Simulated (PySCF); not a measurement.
Ground-state electric properties of a mixed set of molecules.

All values: PBE0/def2-SVPD (PySCF) at GFN2-xTB geometries, gas phase, one conformer each. Core orbitals are frozen in the response; Δα² is half the sum of the squared differences of the principal polarisabilities.

(1) Rank by mean static polarisability, lowest first.
A. `N[C@@H](C#CC)/C=N/C`
B. `Cc1ccpc(F)p1`
C. `F[C@@H]1CCCO[C@@H]1F`
D. `Cc1ncn(C)c1C`
E. `N#C[C@@]12CC[C@H](F)[C@@H]1C2`

(2) Rank by HOMO–LUMO gap, lowest first.
A. `CC1=PC(F)=PC=C1`
B. `CCc1ccn(C)n1`
C. `F[C@@H]1CCCO[C@@H]1F`
D. `CCCC/C(=N/[H])C#N`
E. `CCO[SiH]1N[SiH2]N1`
F. `CC#C[C@H](N)/C=N/C`

(3) Rank by polarisability anisotropy Δα, highest first.
A. `[CH3:1][CH2:2][c:3]1[cH:4][cH:5][n:6]([CH3:7])[n:8]1` with C1–C2–C3–C4 80°
B. `[CH3:1][CH2:2][O:3][SiH:4]1[NH:5][SiH2:6][NH:7]1` with C1–C2–O3–Si4 -179°, C2–O3–Si4–N5 -168°, O3–Si4–N5–Si6 -126°, Si4–N5–Si6–N7 8°, N5–Si6–N7–Si4 -8°, O3–Si4–N7–Si6 117°
C. `[N:1]#[C:2][C@@:3]12[CH2:4][CH2:5][C@H:6]([F:7])[C@@H:8]1[CH2:9]2` with C2–C3–C4–C5 159°, C3–C4–C5–C6 -26°, C4–C5–C6–F7 147°, C5–C6–C8–C9 49°
D. `[F:1][C@@H:2]1[CH2:3][CH2:4][CH2:5][O:6][C@@H:7]1[F:8]` with F1–C2–C3–C4 -178°, C2–C3–C4–C5 56°, C3–C4–C5–O6 -56°, C4–C5–O6–C7 58°
E. `c1(pc(ccp1)C)F`
F. `[CH3:1][C:2]#[C:3][C@H:4]([NH2:5])/[CH:6]=[N:7]/[CH3:8]` with C3–C4–N5–H -57° and -173°, C3–C4–C6–N7 123°

Results:

(1) C (9.24 Å³), E (11.74 Å³), D (12.41 Å³), A (13.48 Å³), B (16.15 Å³).

(2) A (5.13 eV), D (6.50 eV), F (6.78 eV), E (6.93 eV), B (7.38 eV), C (8.72 eV).

(3) E (9.82 Å³), F (6.81 Å³), A (5.70 Å³), B (4.34 Å³), C (3.88 Å³), D (1.49 Å³).

All values together:

```tsv
SMILES	formula	μ (D)	HOMO (eV)	LUMO (eV)	α (Å³)	Δα (Å³)	electrons	α per electron (Å³)
Cc1ccpc(F)p1	C5H5FP2	3.49	-7.30	-2.17	16.15	9.82	74	0.218
CCO[SiH]1N[SiH2]N1	C2H10N2OSi2	1.25	-6.94	-0.01	13.30	4.34	72	0.185
F[C@@H]1CCCO[C@@H]1F	C5H8F2O	2.88	-8.17	0.55	9.24	1.49	64	0.144
CC#C[C@H](N)/C=N/C	C6H10N2	2.16	-6.92	-0.14	13.48	6.81	60	0.225
N#C[C@@]12CC[C@H](F)[C@@H]1C2	C7H8FN	2.95	-8.52	0.31	11.74	3.88	66	0.178
CCc1ccn(C)n1	C6H10N2	2.03	-6.82	0.56	12.54	5.70	60	0.209
Cc1ncn(C)c1C	C6H10N2	3.97	-5.98	0.44	12.41	5.76	60	0.207
[H]/N=C(\C#N)CCCC	C6H10N2	2.24	-8.44	-1.95	12.42	4.07	60	0.207
```

Conformers: `[CH3:1][CH2:2][O:3][SiH:4]1[NH:5][SiH2:6][NH:7]1` with C1–C2–O3–Si4 -179°, C2–O3–Si4–N5 -168°, O3–Si4–N5–Si6 -126°, Si4–N5–Si6–N7 8°, N5–Si6–N7–Si4 -8°, O3–Si4–N7–Si6 117°; `[F:1][C@@H:2]1[CH2:3][CH2:4][CH2:5][O:6][C@@H:7]1[F:8]` with F1–C2–C3–C4 -178°, C2–C3–C4–C5 56°, C3–C4–C5–O6 -56°, C4–C5–O6–C7 58°; `[CH3:1][C:2]#[C:3][C@H:4]([NH2:5])/[CH:6]=[N:7]/[CH3:8]` with C3–C4–N5–H -57° and -173°, C3–C4–C6–N7 123°; `[N:1]#[C:2][C@@:3]12[CH2:4][CH2:5][C@H:6]([F:7])[C@@H:8]1[CH2:9]2` with C2–C3–C4–C5 159°, C3–C4–C5–C6 -26°, C4–C5–C6–F7 147°, C5–C6–C8–C9 49°; `[CH3:1][CH2:2][c:3]1[cH:4][cH:5][n:6]([CH3:7])[n:8]1` with C1–C2–C3–C4 80°; `[H]/[N:6]=[C:5](/[CH2:4][CH2:3][CH2:2][CH3:1])[C:7]#[N:8]` with C1–C2–C3–C4 179°, C2–C3–C4–C5 177°, C3–C4–C5–N6 118°.

Q: How closely does the mean polarisability follow the number of electrons in this set?

A: The correlation coefficient is 0.48; α per electron runs from 0.144 to 0.225 Å³.

Cost: 8 timed runs behind this (TDDFT PBE0/def2-SVPD; inputs of 13 to 18 atoms) took 30 to 67 s of wall time each (median 46 s), on one thread of various AMD EPYC, Arm Neoverse and Intel Xeon processors. The hosts were shared with other jobs, which can slow a run.
